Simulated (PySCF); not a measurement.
**Cu(py)H: computed shieldings and shifts**

Cu(py)H, C5H6CuN, point group C2v.

Geometry (Å), atoms numbered from 1 in this order:
```xyz
13

Cu   -0.019    0.003   -2.877
N    -0.001   -0.003   -0.930
C     0.787   -0.849   -0.253
C     0.826   -0.885    1.136
C     0.015   -0.008    1.852
C    -0.804    0.871    1.149
C    -0.782    0.840   -0.241
H     1.407   -1.520   -0.854
H     1.485   -1.593    1.642
H     0.022   -0.010    2.944
H    -1.457    1.577    1.665
H    -1.409    1.512   -0.832
H    -0.040    0.013   -4.380
```

GIAO calculations in PySCF 2.14.0 with density-fitted response routines on the PBE0-D3(BJ)/def2-SVP structure: isolated species, non-relativistic, equivalent atoms averaged; basis pcSseg-1 (pcSseg-2 on Cu).

**Question.** Give the isotropic shieldings (ppm) with B3LYP, PBE, PBE0.

**Answer.** 
```json
{"atoms": "Cu1", "environment": "Cu bonded to N, H", "B3LYP": "984", "PBE": "458", "PBE0": "1059"}
{"atoms": "N2", "environment": "nitrogen bonded to 2 C, Cu", "B3LYP": "-38.8", "PBE": "-24.2", "PBE0": "-30.7"}
{"atoms": "C3/C7", "environment": "carbon bonded to C, N, H", "B3LYP": "23.8", "PBE": "29.8", "PBE0": "29.3"}
{"atoms": "C5", "environment": "carbon bonded to 2 C, H", "B3LYP": "34.8", "PBE": "40.5", "PBE0": "40.1"}
{"atoms": "C4/C6", "environment": "carbon bonded to 2 C, H", "B3LYP": "48.1", "PBE": "50.5", "PBE0": "53.8"}
{"atoms": "H8/H12", "environment": "hydrogen on a carbon bonded to C, N", "B3LYP": "22.84", "PBE": "22.71", "PBE0": "22.62"}
{"atoms": "H10", "environment": "hydrogen on a carbon bonded to 2 C", "B3LYP": "23.65", "PBE": "23.62", "PBE0": "23.38"}
{"atoms": "H9/H11", "environment": "hydrogen on a carbon bonded to 2 C", "B3LYP": "24.09", "PBE": "23.98", "PBE0": "23.82"}
{"atoms": "H13", "environment": "hydrogen on a Cu bonded to N", "B3LYP": "31.48", "PBE": "31.68", "PBE0": "31.14"}
{"atoms": "HOMO–LUMO gap (eV)", "environment": "–", "B3LYP": "3.25", "PBE": "1.72", "PBE0": "3.54"}
```

**Question.** And the chemical shifts, against references computed in the same way?

**Answer.** 
| atoms | nucleus, reference | B3LYP | PBE | PBE0 |
| --- | --- | --- | --- | --- |
| N2 | $^{15}$N, NH3 | 302.4 | 289.2 | 296.3 |
| C3/C7 | $^{13}$C, TMS | 155.4 | 150.3 | 155.1 |
| C5 | $^{13}$C, TMS | 144.4 | 139.5 | 144.3 |
| C4/C6 | $^{13}$C, TMS | 131.2 | 129.5 | 130.6 |
| H8/H12 | $^{1}$H, TMS | 8.54 | 8.49 | 8.65 |
| H10 | $^{1}$H, TMS | 7.73 | 7.58 | 7.89 |
| H9/H11 | $^{1}$H, TMS | 7.30 | 7.21 | 7.44 |
| H13 | $^{1}$H, TMS | -0.09 | -0.49 | 0.13 |

**Question.** Which part of the shielding of Cu1 depends on the functional?

**Answer.** Diamagnetic: B3LYP 2402, PBE 2402, PBE0 2403 ppm; paramagnetic: B3LYP -1418, PBE -1944, PBE0 -1344 ppm. The diamagnetic part, set mainly by inner electrons, hardly moves; the paramagnetic part goes with low-lying magnetically allowed excitations and carries the spread.

**Question.** What couplings does PBE/pcJ-1 (pcSseg-1 on Cu) (spin–dipole term only in couplings to heteroatoms) give?

**Answer.** $^{1}J$(C3,H8) = 178.1, $^{1}J$(C4,H9) = 160.4, $^{1}J$(C5,H10) = 158.0, $^{1}J$(C3,C4) = 53.9, $^{1}J$(C4,C5) = 52.4, $^{1}J$(N2,C3) = -2.8, $^{2}J$(N2,H13) = -22.8, $^{2}J$(N2,H8) = -8.4, $^{2}J$(C4,H8) = 7.6, $^{2}J$(C3,H9) = 4.8, $^{2}J$(C3,C7) = -3.3, $^{3}J$(C3,C6) = 11.1, $^{3}J$(C3,H12) = 10.2, $^{3}J$(H9,H10) = 7.9 Hz (averaged over equivalent pairs; isotopes $^{13}$C, $^{1}$H, $^{15}$N).

Experimental scales use liquid or dissolved standards, which lie at an offset from isolated NH3 (liquid NH3: subtract about 20 ppm). Unscaled 15N shifts of sp2 nitrogen come out 20 to 40 ppm too high even then.

Wall-clock times with 13 atoms in the input: B3LYP/pcSseg-1 Cu:pcSseg-2 NMR shielding, 35 s; PBE0/pcSseg-1 Cu:pcSseg-2 NMR shielding, 48 s; PBE/pcSseg-1 Cu:pcSseg-2 NMR shielding, 53 s; PBE/pcJ-1 Cu:pcSseg-1 indirect spin-spin coupling, 65 s. They ran on one thread of Arm Neoverse V1. Each time covers all that its run computed. The hosts were shared, so the times are rough.
